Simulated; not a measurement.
The numbers below are computed, except where a source is named.
Species: Th+. Configuration: [Rn] 6d1 7s2.

Code: a radial shooting solver on a logarithmic mesh with Libxc functionals. Model: scalar-relativistic Kohn-Sham, PBE, spin-unpolarised, spherical densities, finite nucleus; Fermi nuclear charge, rms radius 5.7848 fm; hard spherical wall at 15 bohr.

Energy parts (eV):
part                       energy
total                  -719285.00
kinetic                 837479.62
electron-nucleus      -1812430.46
Hartree                 267993.13
exchange-correlation    -12327.29

Orbitals (lengths in bohr, moments of r in powers of bohr; <r^-3> diverges for s and p1/2):
orbital,occ.,eigenvalue (eV),<r^4>,<r^2>,<r^-3>,<1/r>
1s,2,-109917.6,2.202e-07,0.0002786,-,117.9
2s,2,-20391.39,0.00003048,0.004174,-,27.78
2p,6,-17078.46,0.00002714,0.003689,43280,23.49
3s,2,-5116.830,0.001077,0.02673,-,10.26
3p,6,-4191.221,0.001264,0.02843,10410,9.045
3d,10,-3357.886,0.0009742,0.02364,1179,8.413
4s,2,-1292.132,0.02208,0.1242,-,4.469
4p,6,-989.3009,0.03037,0.1442,2701,3.953
4d,10,-674.2853,0.03860,0.1581,277.6,3.570
4f,14,-337.0286,0.04683,0.1610,61.16,3.221
5s,2,-290.4286,0.4149,0.5437,-,1.994
5p,6,-198.1355,0.6828,0.6908,618.0,1.725
5d,10,-98.4531,1.453,0.9788,50.97,1.421
6s,2,-53.2650,9.745,2.615,-,0.8581
6p,6,-30.6173,22.27,3.888,104.6,0.6933
6d,1,-9.5289,143.6,9.329,4.748,0.4474
7s,2,-10.0839,343.0,15.41,-,0.3386
7p,0,-5.9047,995.0,26.16,13.40,0.2574
7d,0,-2.1851,4966,60.99,0.7305,0.1694

The highest occupied level is 6d at -9.529 eV. The electron density at the nucleus is 5.728e+06 e/bohr^3 (large components only). Summed over all electrons, <r^2> = 89.16 bohr^2, which gives a Langevin (diamagnetic) susceptibility term of -70.6 x 10^-6 cm^3/mol.

Timing: the run behind this needed 0.19 s (wall time) on one thread (processor not recorded).
